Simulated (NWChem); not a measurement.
System: CH₆AlAsO; SMILES [CH3][Al]([OH])[AsH2]

```xyz
10

Al     0.0493     1.0260    -0.0036
As    -0.0252    -1.4220     0.0471
H      1.0499    -1.5125    -1.0419
H     -1.1651    -1.4497    -0.9824
C     -1.5256     2.2074     0.0282
H     -1.6336     2.7387    -0.9271
H     -1.4456     2.9709     0.8129
H     -2.4548     1.6511     0.1983
O      1.6478     1.6660     0.0243
H      1.8111     2.6168     0.0695
```
Atoms are numbered in this order, from 1.

All runs: NWChem. Pople sets run with spherical d functions. Structure relaxed at the B3LYP/6-31G* (spherical d) level. Level r2SCAN/6-31G*: energy and gradient on several grids; changes count from the extra-fine grid, which is no exact limit either.

Q: Which is the coarsest grid (xcoarse; fine; xfine; medium; coarse) from which on the energy stays within 500 μHa and each gradient component within 500 μHa/bohr of xfine?

A: medium.
```csv
grid,size of the energy change (μHa),largest change of a gradient component (μHa/bohr),"time, medium = 1 (rough)"
xcoarse,2000,10000,about 1
coarse,400,2000,about 1
medium,40,100,about 1
fine,10,50,about 1
xfine,< 10,< 30,2
```
